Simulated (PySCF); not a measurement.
[La(H2O)2]3+: one run

[La(H2O)2]3+ (singlet). PySCF 2.14.0, RKS PBE0, La lcecp-1-SVP with ECP46, O def2-SVP, H def2-SVP; non-relativistic Hamiltonian with scalar-relativistic core potentials where named; density fitting; no spin-orbit coupling. The geometry is an unrelaxed template.

```python
mol = gto.M(atom='''
La     0.00000     0.00000     0.00000
O      0.00000     0.00000     2.56000
H      0.54450     0.54450     3.15000
H     -0.54450    -0.54450     3.15000
O      0.00000     0.00000    -2.56000
H      0.54450    -0.54450    -3.15000
H     -0.54450     0.54450    -3.15000''',
    basis={'La': 'lcecp-1-SVP', 'O': 'def2-SVP', 'H': 'def2-SVP'},
    ecp={'La': 'lcecp-1-SVP'},
    charge=3, spin=0)
mf = dft.RKS(mol, xc='PBE0')
mf.grids.atom_grid = (50, 194)  # f atoms: unpruned, at least (60, 302)
mf = mf.density_fit()  # fitting sets: La AutoAux, O def2-universal-JKFIT, H def2-universal-JKFIT
mf.conv_tol = 1e-08; mf.max_cycle = 55
mf.kernel(dm0)  # dm0: free metal ions and neutral atoms
```

Run from Python with OMP_NUM_THREADS=2; the lines above give its settings. Where DIIS fails, smearing, a level shift and second-order steps follow.
It took 2.7 s on 2 threads of Arm Neoverse V1, with other jobs on the host, peak memory 0.48 GiB.

Problem. Where do the frontier levels lie, over both spins?

Solution. HOMO -24.76 eV, LUMO -18.61 eV. The large-core potential holds the 4f shell empty.

Problem. What are the Mulliken charges and spins?

Solution. 
| atom | charge (e) | spin (e) |
| --- | --- | --- |
| La1 | 2.402 | 0.000 |
| O2 | -0.331 | 0.000 |
| H3 | 0.315 | 0.000 |
| H4 | 0.315 | 0.000 |
| O5 | -0.331 | 0.000 |
| H6 | 0.315 | 0.000 |
| H7 | 0.315 | 0.000 |
